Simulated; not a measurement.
Input (r2SCAN0/def2-TZVPD):

Input:
```yaml
crystal:
  periodic: [false, false, false]
  atoms:
    - {symbol: C, position_ang: [-0.86789994, -0.83540611, 0.13118365]}
    - {symbol: C, position_ang: [-1.04687383, 0.55543129, -0.27866040]}
    - {symbol: C, position_ang: [0.22404459, 0.09262024, 0.43771837]}
    - {symbol: N, position_ang: [1.42397482, 0.01947012, -0.36106316]}
    - {symbol: H, position_ang: [-1.45285572, -1.50863066, 0.73745735]}
    - {symbol: H, position_ang: [-1.76317123, 1.18312905, 0.24351333]}
    - {symbol: H, position_ang: [-0.91103172, 0.80014926, -1.32757999]}
    - {symbol: H, position_ang: [0.32943741, 0.39401844, 1.48190095]}
    - {symbol: H, position_ang: [1.96526903, 0.87233073, -0.28343865]}
    - {symbol: H, position_ang: [2.00890372, -0.75316017, -0.06586051]}
basis:
  gaussian:
    orbitals: def2-TZVPD
hamiltonian:
  xc: {name: r2SCAN0}
magnetization: {spin_polarized: true, initial_magnetization: 1}
output: {forces: true}
```

Output:

```
Functional definition: r2SCAN0
integrals: 0.09 GiB planned
1007 factors; their error is unknown
mean field: 1.27 GiB planned
mean field evaluation 1: about -4686.3283 eV, gradient 4.3e1 eV
mean field evaluation 2: about -4682.9130 eV, gradient 5.0e1 eV
mean field evaluation 4: about -4694.2663 eV, gradient 2.3e0 eV
mean field evaluation 8: about -4694.2964 eV, gradient 5.6e-2 eV
mean field evaluation 16: about -4694.2777 eV, gradient 9.2e-3 eV
mean field -4694.27773365 eV, -172.5115248160 hartree, gradient 8.0e-5 eV, S^2 0.756617; 0 other end points of the search recorded, 0 dependent functions left out
the calculation of the forces begins
reference -4694.27774596 eV, -172.5115252684 hartree; 16, 15 occupied and 186, 187 virtual orbitals, 1007 factors
Total energy: -4694.27774596 eV, -172.5115252684 hartree
Atom 0 at    -0.867900    -0.835406     0.131184 Å, force     0.078218     0.201806     0.039934 eV/Å
Atom 1 at    -1.046874     0.555431    -0.278660 Å, force     0.204411    -0.095043     0.110259 eV/Å
Atom 2 at     0.224045     0.092620     0.437718 Å, force    -0.075857     0.016857    -0.205833 eV/Å
Atom 3 at     1.423975     0.019470    -0.361063 Å, force    -0.078475     0.007658     0.214056 eV/Å
Atom 4 at    -1.452856    -1.508631     0.737457 Å, force     0.069623     0.071053    -0.076820 eV/Å
Atom 5 at    -1.763171     1.183129     0.243513 Å, force     0.113465    -0.089566    -0.027818 eV/Å
Atom 6 at    -0.911032     0.800149    -1.327580 Å, force    -0.009877    -0.068073     0.117912 eV/Å
Atom 7 at     0.329437     0.394018     1.481901 Å, force    -0.032574    -0.033444    -0.132542 eV/Å
Atom 8 at     1.965269     0.872331    -0.283439 Å, force    -0.135145    -0.203001     0.003886 eV/Å
Atom 9 at     2.008904    -0.753160    -0.065861 Å, force    -0.133789     0.191753    -0.043034 eV/Å
Dipole moment:     0.087989     0.107531     0.304195 e Å
```

It need not be the lowest isomer of its formula.
